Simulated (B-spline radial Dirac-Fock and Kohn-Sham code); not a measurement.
Model: ΔSCF Dirac-Fock with Breit, self-energy and vacuum polarisation, finite nucleus, configuration average. Program: a radial B-spline solver. Free neutral atoms.

Task: Order these X-ray lines by photon energy, lowest first.
A. Rn Lγ2
B. Ru Kα1
C. Tm Lγ4
D. Rn Lγ5
E. Sr Kβ1
F. Th Lα1

Result: C (10092.2 eV), F (12965.7 eV), E (15832.3 eV), D (16231.5 eV), A (17100.1 eV), B (19277.8 eV).

Values without a named source are computed, but for edge energies of neutral atoms, which are taken from tables.
